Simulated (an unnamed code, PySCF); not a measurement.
Gas-phase reaction (SMILES): CC/C=C\CC → [CH3] (CH3) + [CH2]/C=C\CC; the C-C bond at the site shown breaks (other sites are not compared here).

Structures are relaxed separately at B3LYP-D3(BJ)/def2-TZVP in the unnamed code, one conformer each, not searched for the lowest. Cores are frozen in the correlated levels unless marked. Open shells are spin-unrestricted. Spin-orbit coupling is left out. Non-relativistic. Basis-set limits of correlation are two-point, X^-3; Hartree-Fock from the larger set. Markedly spin-contaminated UHF reference, which strains HF, MP2 and, less, CCSD(T): [CH2]/C=C\CC. Thermal terms are rigid-rotor harmonic-oscillator values from B3LYP-D3(BJ) frequencies (unnamed code or PySCF) at 298.15 K and 1 atm. 1 Eh = 627.5095 kcal/mol.

| species | E, CCSD(T)/CBS(cc-pVTZ,cc-pVQZ) (unnamed code) (Eh) | E, wB97X-V/def2-TZVPD (unnamed code) (Eh) | H - E (Eh) |
|---|---|---|---|
| CC/C=C\CC | -235.51164 | -235.86327 | 0.17409 |
| [CH3] (CH3) | -39.77878 | -39.83594 | 0.03371 |
| [CH2]/C=C\CC | -195.60386 | -195.89863 | 0.13064 |

Problem. Work out ΔE and ΔH at 298.15 K at the first level, then ΔH at the second.

Solution. 
1. ΔE = [(-39.77878) + (-195.60386)] - [(-235.51164)] = 0.12900 Eh = 80.9 kcal/mol at CCSD(T)/CBS(cc-pVTZ,cc-pVQZ).
2. The terms H - E add up to -0.00974 Eh, so ΔH = (0.12900 + (-0.00974))×627.5095 = 74.8 kcal/mol.
3. At wB97X-V/def2-TZVPD the same steps give ΔE = 80.8 and ΔH = 74.6 kcal/mol, a shift of -0.2 from the first level.
4. These values are not checked against measurement here, since the tables used lack a sound gas-phase enthalpy of formation for at least one species.
